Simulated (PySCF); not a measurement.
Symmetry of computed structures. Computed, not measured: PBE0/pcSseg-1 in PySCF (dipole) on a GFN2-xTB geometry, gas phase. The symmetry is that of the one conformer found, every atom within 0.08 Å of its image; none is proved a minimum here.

Problem. Point group, rotor type and polarity of `[CH2:1]=[CH:2][P:3]1(=[O:4])[CH2:5][CH2:6][C:7](=[O:8])[CH2:9][CH2:10]1` with C1–C2–P3–O4 0°, C2–P3–C5–C6 -170°, P3–C5–C6–C7 63°, C5–C6–C7–O8 113°, C6–C7–C9–C10 66°?

Solution. Cs; near-prolate asymmetric top; symmetry number 1; 2 operations, which sort the 21 atoms into 15 sets; dipole 3.12 D, in the ac plane, which is the mirror; A, B, C = 2580, 749.1, 714.1 MHz; heavy atoms equivalent by symmetry: C5/C10, C6/C9.

Problem. What symmetry has `[CH3:1][SiH2:2][c:3]1[cH:4][cH:5][cH:6][cH:7][cH:8]1` with C1–Si2–C3–C4 -90°?

Solution. Cs; near-prolate asymmetric top; symmetry number 1; 2 operations, which sort the 18 atoms into 12 sets; dipole 0.63 D, in the ac plane, which is the mirror; heavy atoms equivalent by symmetry: C4/C8, C5/C7.

Problem. Point group, rotor type and polarity of `[CH3:1][C:2]([CH3:3])([CH3:4])/[CH:5]=[C:6](/[Cl:7])[C:8](=[O:9])[F:10]` with C5–C6–C8–O9 0°?

Solution. Cs; asymmetric top; symmetry number 1; 2 operations, which sort the 20 atoms into 15 sets; dipole 3.35 D, in the ab plane, which is the mirror; A, B, C = 1693, 773.4, 600.8 MHz; heavy atoms equivalent by symmetry: C3/C4.

Problem. What symmetry has `[CH2:1]=[CH:2][c:3]1[cH:4][cH:5][s:6][c:7]1[C:8](=[O:9])[Cl:10]` with C1–C2–C3–C4 0°, S6–C7–C8–O9 180°?

Solution. Cs; asymmetric top; symmetry number 1; 2 operations, which sort the 15 atoms into 15 sets; dipole 4.44 D, in the ab plane, which is the mirror; A, B, C = 1506, 845.7, 541.5 MHz; heavy atoms equivalent by symmetry: none.

Timing: 4 timed runs behind this (PBE0/pcSseg-1 NMR shielding; inputs of 15 to 21 atoms) took 21 s to 1.8 min of wall time each, on one thread of Arm Neoverse V1 (where recorded). Some hosts were shared with other jobs.
